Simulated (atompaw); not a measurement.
**Re (Z = 75): PAW (atompaw) pseudisation with PBE, scalar-relativistic reference atom.**

| Item | Value |
| --- | --- |
| Element | Re |
| Generator | atompaw 4.2.0.5 |
| Type | PAW |
| Functional | PBE |
| Relativity | scalar-relativistic |
| Frozen core | [Xe] 4f14 |
| Valence charge | 7 |
| Reference configuration | 5d5.5 6s1.5 6p0 |
| Partial waves | 6s (bound); 6s channel at 0.05 Ry; 6p (bound, empty); 6p channel at 0.4 Ry; 5d (bound); 5d channel at 0.1 Ry |
| Local potential | troulliermartins scheme with l = 3 at 1 Ry, radius 2.50 bohr |
| Core correction | smooth core density matched at 1.95 bohr |
| Augmentation charge | besselshape compensation charge, radius 2.20 bohr; PAW radius 2.75 bohr; waves and projectors: bloechl |

All-electron outer shells of the reference configuration (PBE, scalar-relativistic, ld1.x):

| shell | level (eV) | outermost node (bohr) | outermost maximum (bohr) |
| --- | --- | --- | --- |
| 5p | -45.96 | 0.56 | 1.06 |
| 4f | -41.15 | – | 0.41 |
| 6s | -5.61 | 1.24 | 2.57 |
| 5d | -4.65 | 0.62 | 1.43 |
| 6p | -1.18 | 1.49 | 3.74 |

Does the generator finish with these settings?

No. atompaw 4.2.0.5 stopped with "atompaw: The overlap operator has at least one negative eigenvalue!": the overlap operator built from these waves and projectors is not positive definite.

Run time: the atompaw run behind this lasted 13 s of wall time on one thread (processor not recorded).
